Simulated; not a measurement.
Family: H-ended Si [110] rods of face-fused adamantane cages. Isolated molecules, 0 K electronic values unless said otherwise. Each species was relaxed from one start; no search for lower structures was made at this level. All members: neutral, multiplicity 1. Level: PBE0-D3(BJ)/def2-SVP // PBE-D3(BJ)/def2-SVP.  The ionisation energy is E(N − 1 electrons) − E(N electrons) at the parent's geometry.

| species | n (atoms other than H) | 1/n | vertical ionisation energy (Delta-SCF) (eV) |
|---|---|---|---|
| Si30H36 rod of 6 cages | 30 | 0.0333 | 7.50 |
| Si22H28 rod of 4 cages | 22 | 0.0455 | 7.89 |
| Si18H24 rod of 3 cages | 18 | 0.0556 | 8.18 |
| Si14H20 rod of 2 cages | 14 | 0.0714 | withheld |
| Si10H16 rod of 1 cage | 10 | 0.1000 | 9.14 |

Task: Fit vertical ionisation energy (Delta-SCF) = a + b·x to the 4 complete rows by least squares, with x = 1/n. Give a, b and the rms residual, and predict the withheld value.

Result: Means of the 4 rows: x̄ = 0.0586, ȳ = 8.1775 eV. Σ(x − x̄)² = 0.0025347 and Σ(x − x̄)(y − ȳ) = 0.060747, so b = 23.966 and a = ȳ − b·x̄ = 6.773 eV. The rms residual is 0.055 eV. At x = 0.0714 the line gives 8.48 eV. The run for Si14H20 rod of 2 cages gave 8.49 eV, so the line is off by 0.01 eV, within twice the rms residual.

Codes: unnamed code.
